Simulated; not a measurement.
Reactions of ClFGeH3In, SMILES `[F][In]([Cl])[GeH3]`.

Isolated molecules relaxed with PBE0-D4/def2-TZVP; ΔE leaves out vibrations. CBS: MP2 limit from def2 TZ/QZ plus the TZ coupled-cluster correction, frozen cores. This one scheme is used for every species, atoms too. For atomizations the MP2-based limit and the directly extrapolated one differ by several kJ/mol either way, and by 10 to 25 for some Ge, Se and Sn compounds, so smaller differences from it don't rank the levels. Functionals use def2-TZVPP. B3LYP here is the variant with VWN-RPA as its local correlation; programs differ in this. No spin–orbit coupling; open shells (•) take unrestricted orbitals. Spin–orbit coupling would lower the free atoms: a little for Cl, F; clearly for Ge; strongly for In. Elements past krypton have def2 core potentials. Bonds to Ge, In, Se are less sure, by a few kJ/mol each and by 10 to 20 or more in all where they break to atoms, as the def2 sets lack core-valence functions. Scalar relativity is left out up to krypton. One conformer a species, not always the lowest.

| reaction | B3LYP-D4 (eV) |
| --- | --- |
| `[F][In]([Cl])[GeH3]` + H₂ → `[F][InH][Cl]` + GeH₄ | 0.50 |
| `[F][In]([Cl])[GeH3]` + H₂ → `[Cl][InH][GeH3]` + H–F | 0.57 |
| `[F][In]([Cl])[GeH3]` + `CC#CO` → `CC#C[O][GeH3]` + `[F][InH][Cl]` | 0.31 |
| `[F][In]([Cl])[GeH3]` + CH₄ → `[CH3][In]([F])[GeH3]` + HCl | 1.51 |
| `[F][In]([Cl])[GeH3]` + `CNBF` → `C[N]([GeH3])BF` + `[F][InH][Cl]` | 0.74 |
| `[F][In]([Cl])[GeH3]` + `[SiH3][SeH]` → `[SiH3][Se][GeH3]` + `[F][InH][Cl]` | 0.07 |
| `[F][In]([Cl])[GeH3]` + `C[SiH2]O` → `C[SiH2][O][GeH3]` + `[F][InH][Cl]` | 0.32 |
| `[F][In]([Cl])[GeH3]` → Cl• + F• + Ge• + 3 H• + In• | 18.68 |

(1) Give the CCSD(T)/CBS values in the same order. (Best estimate.)

Largest T1 diagnostic: 0.015, for `[F][InH][Cl]`.

## Answers

(1) The program gave: 0.51, 0.52, 0.34, 1.45, 0.68, 0.05, 0.32, 19.29 eV.

Wall-clock times of runs on species here (2 to 12 atoms): PBE0-D4/def2-TZVPP single point (17 runs), 0.05 to 4.2 s each on 2 to 4 threads; B3LYP-D4/def2-TZVPP single point (17 runs), 0.1 to 6.5 s each on 2 to 4 threads; CCSD(T)/def2-TZVPP single point (17 runs), 0.1 s to 4.6 min each on 2 to 4 threads, plus one NVIDIA H100 GPU for 2 of the runs; PBE0-D4/def2-TZVP vibrational analysis (16 runs), 0.15 s to 2.8 min each on 2 to 4 threads. They ran on various AMD EPYC, Arm Neoverse and Intel Xeon processors (where recorded). Some hosts and some GPUs were shared, and the program was a development build.
